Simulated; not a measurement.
C3H7AlS, relaxed with RKS PBE-D4/def2-SVP from a rough embedded geometry. The force threshold is 0.03 eV/Å; the program also tests the step.

Total charge 0; spin multiplicity 1. The bonds changed during the relaxation, so this is another structure than the one it started from.

Start:

```xyz
12

C     1.402    0.716   -1.949
C     0.950   -0.447   -1.462
S     0.945   -0.671    0.296
C    -0.724   -0.142    0.590
Al   -1.240   -0.182    2.468
H     1.346    0.813   -3.081
H     1.721    1.497   -1.350
H     0.611   -1.289   -2.070
H    -1.403   -0.772   -0.066
H    -0.811    0.943    0.176
H    -1.633    1.140    3.216
H    -1.165   -1.607    3.232
```

```csv
step,energy (eV),largest force (eV/Å),largest move (Å)
1,-20635.0925,3.410,0.000
2,-20635.3623,1.089,0.189
3,-20635.3911,1.044,0.172
4,-20635.4257,0.355,0.200
5,-20635.4740,0.446,0.192
6,-20635.5006,0.353,0.144
7,-20635.5138,0.488,0.193
8,-20635.5352,0.279,0.200
9 (rejected),-20635.5261,0.394,0.089
10,-20635.5462,0.067,0.043
11,-20635.5514,0.057,0.100
12,-20635.5570,0.199,0.146
13 (rejected),-20635.5535,0.354,0.165
14,-20635.5670,0.168,0.082
15,-20635.5808,0.081,0.096
16,-20635.6034,0.176,0.146
17,-20635.6306,0.276,0.191
18,-20635.6630,0.460,0.195
19,-20635.7002,0.299,0.195
20,-20635.7382,0.241,0.198
21,-20635.7656,0.161,0.192
22,-20635.7884,0.140,0.196
23,-20635.8052,0.228,0.200
24,-20635.8166,0.145,0.193
25,-20635.8219,0.122,0.119
26,-20635.8255,0.079,0.071
27,-20635.8272,0.052,0.023
28 (rejected),-20635.8260,0.081,0.022
29,-20635.8277,0.015,0.010
```

End:

```xyz
12

C     1.706    0.817   -1.466
C     0.541    0.185   -1.241
S     0.347   -1.123   -0.057
C    -1.446   -0.943    0.456
Al   -0.642    0.043    1.973
H     1.783    1.555   -2.278
H     2.608    0.618   -0.866
H    -0.362    0.390   -1.842
H    -1.848   -1.967    0.572
H    -1.993   -0.411   -0.346
H    -0.447    1.619    1.812
H    -0.248   -0.783    3.283
```

It took 15 s on 4 threads of an AMD EPYC 9B45 on a shared host, with 0.18 GiB of host memory at the peak.
